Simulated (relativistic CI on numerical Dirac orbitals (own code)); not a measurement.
# Radial parameters of Mc⁸⁰⁺

Computed by Dirac-Coulomb-Breit CI, separate exchange-only KLI orbitals for each configuration, model QED, unscaled Slater integrals (own radial code, finite nucleus).

Slater integrals F^k, G^k are unscaled and averaged over j, outside the closed core [Ar] 3d10; ζ comes from projecting the Hamiltonian with its Breit term on Σ l·s of the shell.

- 4s2.4p5: ζ(4p) = 5.9277e+06 cm⁻¹; <r>(4p) = 0.2184, <r^2>(4p) = 0.05467 (bohr units).
- 4s2.4p4.4d: F^2(4p,4p) = 447580, ζ(4p) = 5.9323e+06, F^2(4p,4d) = 443380, G^1(4p,4d) = 536240, G^3(4p,4d) = 343970, ζ(4d) = 611840 cm⁻¹; <r>(4p) = 0.2184, <r^2>(4p) = 0.05466, <r>(4d) = 0.221, <r^2>(4d) = 0.05608 (bohr units).
- 4s2.4p4.4f: F^2(4p,4p) = 447440, ζ(4p) = 5.924e+06, F^2(4p,4f) = 461460, G^2(4p,4f) = 341890, G^4(4p,4f) = 256610, ζ(4f) = 140390 cm⁻¹; <r>(4p) = 0.2185, <r^2>(4p) = 0.0547, <r>(4f) = 0.2004, <r^2>(4f) = 0.04509 (bohr units).

Averages of the first 10 configurations, taken without configuration mixing, which lowers the lowest level and can move excited configurations by several eV; other configurations of the list can lie among them:

| Configuration | Parity | States | Average energy above the lowest level (eV) |
| --- | --- | --- | --- |
| 4s2.4p5 | odd | 6 | 368.4 |
| 4s2.4p4.4d | even | 150 | 1169.5 |
| 4s.4p6 | even | 2 | 1352.0 |
| 4s2.4p4.4f | odd | 210 | 1634.6 |
| 4s.4p5.4d | odd | 120 | 2144.7 |
| 4s.4p5.4f | even | 168 | 2609.7 |
| 4s2.4p3.4d.4f | even | 2800 | 2437.3 |
| 4s.4p4.4d2 | even | 1350 | 2943.5 |
| 4p6.4d | even | 10 | 3140.2 |
| 4p6.4f | odd | 14 | 3605.2 |

The calculation behind this took 1.3 s of wall time on one thread of Arm Neoverse V2. The host was shared with other jobs, which can slow a run.
